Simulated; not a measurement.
Saddle point of CH7NO2Si, closed shell (CH₅NOSi ([NH2][C]([O])[SiH3]) + H₂O → CH₅NOSi ([NH2][C]([OH])[SiH2]) + H₂O; bonds formed: H1–O7, O5–H6; bonds broken: H1–Si2, H6–O7), PBE0-D4/def2-TZVP structure:

```xyz
12
angstrom
H 1.8463 0.2723 -0.3177
Si 0.8208 -0.9574 0.6459
C -0.7379 -0.0187 -0.1002
N -1.9683 -0.5122 -0.0328
O -0.5899 1.0893 -0.6905
H 0.6306 1.3291 -0.8333
O 1.7942 1.2882 -0.9101
H 0.5291 -0.6745 2.0963
H 0.3585 -2.3826 0.5059
H -2.7418 -0.0143 -0.4501
H -2.1356 -1.3832 0.4372
H 2.1939 1.9639 -0.3508
```

Energies are electronic, without zero-point energy. Barriers and step energies count from the start structure reached by relaxing down the imaginary mode; all methods use the PBE0-D4 structures, on which another method's saddle can fall below an end. Program: an electronic-structure code. Basis: def2-TZVPP, with def2-QZVPP for the basis limit. Cores are frozen in the correlated methods. B3LYP uses VWN-RPA correlation. Extrapolation: Hartree–Fock as exp(−7.88 √X), correlation as X^−2.97.

```csv
method,barrier (eV),step energy (eV)
SPW92,0.919,0.836
PBE-D4,1.250,1.008
BLYP-D4,?,1.127
r2SCAN-D4,?,1.134
B97M-V,1.613,1.080
PBE0-D4,?,1.077
B3LYP-D4,1.578,1.176
r2SCAN0-D4,1.572,1.159
BHLYP-D4,1.824,1.266
CAM-B3LYP-D4,1.636,1.244
wB97X-V,1.707,1.299
wB97M-V,1.674,1.189
B2PLYP,1.690,1.273
PBE-QIDH,1.657,1.229
RPA on PBE,1.716,1.262
HF,2.324,1.426
MP2,1.748,1.372
CCSD,1.835,1.269
CCSD(T),1.731,1.243
```

Question: Fill in the withheld barriers. (An estimate is asked for; the value comes from the calculation.)

Answer: By the calculation: r2SCAN-D4 1.447; BLYP-D4 1.436; PBE0-D4 1.445 eV. Each is the energy of the saddle less that of the start structure, by the same method.

For comparison, the barrier by CCSD(T) at an estimated basis limit (MP2 extrapolated from triple and quadruple zeta, plus CCSD(T) − MP2 in triple zeta) is 1.754 eV.

No T1 diagnostic of these runs exceeds 0.017.

Labels in which every atom is bracketed show which atoms are joined, not bond orders.

For scale, one of the runs: CCSD(T)/def2-TZVPP, 264 basis functions, launched by `dft run in.yaml --threads 8 --pin off --events-out ev --progress --plain --max-ram 19148MiB`. The run took 2.4 min on 8 CPU threads of an Arm Neoverse V1 (shared host), with 6.7 GiB of host memory at its peak.
